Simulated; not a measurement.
Gas-phase electronic energies from the program, PBE0-D4/def2-TZVP geometries. CCSD(T)/CBS is the MP2 limit (def2-TZVPP, def2-QZVPP) plus CCSD(T) − MP2 in def2-TZVPP, frozen cores. Each species was taken in one conformer, which may not be the lowest.

Reaction (ligand exchange at the Si–C bond): `BSC(=C)[SiH3]` + `COB(O)O` → `COB(O)O[SiH3]` + `BSC=C`

```json
{"level": "CCSD(T)/def2-TZVPP", "ΔE (kJ/mol)": "-74.9"}
{"level": "HF/def2-QZVPP", "ΔE (kJ/mol)": "-101.8"}
```

(1) What does CCSD(T)/CBS give? (Estimate.)

Largest T1 diagnostic among the species: 0.014.

## Answers

(1) The calculation gave: -74.5 kJ/mol. The listed levels differ from it by -0.4, -27.3 kJ/mol.

The D4 term adds +6.9 kJ/mol with B3LYP and +3.5 kJ/mol with PBE0; it sums over pairs of atoms, weighted by their polarisabilities, and B3LYP, whose exchange is more repulsive, gets the larger term. From PBE to PBE0 (25 % exact exchange), in def2-TZVPP and without D4, ΔE moves by −3.7 kJ/mol. In def2-TZVPP, CCSD(T) changes the Hartree–Fock value by +25.2 kJ/mol (the triples alone add +4.2 kJ/mol) and MP2 changes it by +26.8 kJ/mol.

B3LYP here is the variant with VWN-RPA as its local correlation; programs differ in this.

CCSD(T)/CBS has its own doubt, a few kJ/mol and more with outer-core shells, so smaller differences from it don't rank the levels.

Wall-clock times of runs on species here (9 to 13 atoms): PBE0-D4/def2-TZVPP single point (4 runs), 1.5 to 4.2 s each on 2 to 4 threads, plus one NVIDIA H100 GPU for one of the runs; PBE0-D4/def2-TZVP vibrational analysis (2 runs), 72 s to 1.8 min each on 2 to 4 threads. They ran on various AMD EPYC and Arm Neoverse processors. The hosts and some GPUs were shared, and the program was a development build.
